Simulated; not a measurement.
Reactions of `F[Si](Cl)(Cl)S[SiH2]Cl`.

Isolated molecules relaxed with PBE0-D4/def2-TZVP; ΔE leaves out vibrations. CCSD(T)/CBS is the MP2 limit (def2-TZVPP, def2-QZVPP) plus CCSD(T) − MP2 in def2-TZVPP, frozen cores. This one scheme is used for every species. Functionals use def2-TZVPP. Each species was taken in one conformer, which may not be the lowest.

```csv
reaction,r2SCAN-D4 (kcal/mol),HF/CBS(def2) (kcal/mol),B2PLYP (kcal/mol),ωB97M-V (kcal/mol)
`F[Si](Cl)(Cl)S[SiH2]Cl` + `BN(C)[SiH3]` → `BN([SiH3])[SiH2]Cl` + `CS[Si](F)(Cl)Cl`,-2.4,-6.3,-3.6,-3.2
`F[Si](Cl)(Cl)S[SiH2]Cl` + `O[SiH2]O` → `O[SiH2]O[SiH2]Cl` + `F[Si](S)(Cl)Cl`,-12.6,-20.5,-14.7,-13.2
`F[Si](Cl)(Cl)S[SiH2]Cl` + H–F → `F[Si](F)(Cl)S[SiH2]Cl` + HCl,-12.1,-16.6,-12.9,-11.7
`F[Si](Cl)(Cl)S[SiH2]Cl` + `BN` → `BN[SiH2]Cl` + `F[Si](S)(Cl)Cl`,4.7,-1.5,2.3,3.8
`F[Si](Cl)(Cl)S[SiH2]Cl` + `CN([SiH3])[SiH2]Cl` → `[SiH3]N([SiH2]Cl)[SiH2]Cl` + `CS[Si](F)(Cl)Cl`,-6.2,-7.2,-6.1,-6.9
`F[Si](Cl)(Cl)S[SiH2]Cl` + `FC(F)Cl` → `Cl[SiH2]S[Si](Cl)(Cl)Cl` + `FC(F)F`,3.7,3.5,4.5,3.2
`F[Si](Cl)(Cl)S[SiH2]Cl` + `C#C` → `C#C[Si](F)(Cl)Cl` + `S[SiH2]Cl`,6.0,1.9,3.9,6.7
`F[Si](Cl)(Cl)S[SiH2]Cl` + `O[SiH2]O` → `O[SiH2]O[Si](F)(Cl)Cl` + `S[SiH2]Cl`,-15.5,-25.0,-17.7,-15.8
`F[Si](Cl)(Cl)S[SiH2]Cl` + `N[SiH2]F` → `F[SiH2]N[Si](F)(Cl)Cl` + `S[SiH2]Cl`,-1.9,-7.9,-3.6,-2.4
`F[Si](Cl)(Cl)S[SiH2]Cl` + H₂ → `Cl[SiH2]S[SiH](Cl)Cl` + H–F,31.4,28.7,29.3,30.0
```

(1) Give the CCSD(T)/CBS values in the same order. (Estimate.)

Largest T1 diagnostic: 0.013, for `C#C`.

Results:

(1) The calculation gave: -3.4, -13.2, -10.9, 3.5, -7.0, 4.0, 6.3, -16.1, -2.6, 28.5 kcal/mol.

Wall times of runs on species here (2 to 13 atoms): PBE0-D4/def2-TZVPP single point (25 runs), 0.05 to 13 s each on 2 to 4 threads, plus one NVIDIA H100 GPU for 6 of the runs; PBE0-D4/def2-TZVP vibrational analysis (18 runs), 0.15 s to 3.8 min each on 2 to 4 threads, plus one NVIDIA H100 GPU for one of the runs. They ran on various AMD EPYC and Arm Neoverse processors (where recorded). Some hosts and some GPUs were shared with other jobs. The program was a development build.
